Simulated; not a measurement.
Question: Species: Pa16+. Configuration: [Xe] 4f14 5d7 (the NIST ground configuration). Method: scalar-relativistic Kohn-Sham, PBE, spin-polarised, spherical densities, finite nucleus; open shells are filled with parallel spins first (spin-orbit coupling, left out, can overturn this in heavy ions); Fermi nuclear charge, rms radius 5.6995 fm; computed with a radial shooting solver on a logarithmic mesh with Libxc functionals. Some entries of the table are withheld. Estimate them.

| orbital | occ. | eigenvalue (eV) | <1/r> (bohr^-1) |
|---|---|---|---|
| 1s up | 1 | -113189.1 | 120.2 |
| 1s down | 1 | -113189.1 | 120.2 |
| 2s up | 1 | -21320.98 | 28.33 |
| 2s down | 1 | -21320.28 | 28.34 |
| 2p up | 3 | -17841.01 | 23.82 |
| 2p down | 3 | -17840.42 | 23.82 |
| 3s up | 1 | -5583.355 | 10.46 |
| 3s down | 1 | -5583.059 | 10.46 |
| 3p up | 3 | -4613.818 | 9.184 |
| 3p down | 3 | -4613.494 | 9.184 |
| 3d up | 5 | -3755.965 | 8.533 |
| 3d down | 5 | -3755.440 | 8.533 |
| 4s up | 1 | -1628.868 | 4.566 |
| 4s down | 1 | -1628.237 | 4.565 |
| 4p up | 3 | -1311.206 | 4.032 |
| 4p down | 3 | -1310.622 | 4.031 |
| 4d up | 5 | -985.9652 | 3.645 |
| 4d down | 5 | -985.2718 | 3.645 |
| 4f up | 7 | (1) | 3.304 |
| 4f down | 7 | (2) | 3.307 |
| 5s up | 1 | -575.0939 | 2.087 |
| 5s down | 1 | -571.8917 | 2.094 |
| 5p up | 3 | (3) | 1.832 |
| 5p down | 3 | (4) | 1.836 |
| 5d up | 5 | -362.8270 | 1.582 |
| 5d down | 2 | -359.0219 | 1.583 |

Answer: 
(1) 4f up eigenvalue (eV): -639.7279
(2) 4f down eigenvalue (eV): -638.9604
(3) 5p up eigenvalue (eV): -473.7665
(4) 5p down eigenvalue (eV): -470.1069

The calculation behind this took 0.28 s of wall time on one thread (processor not recorded).
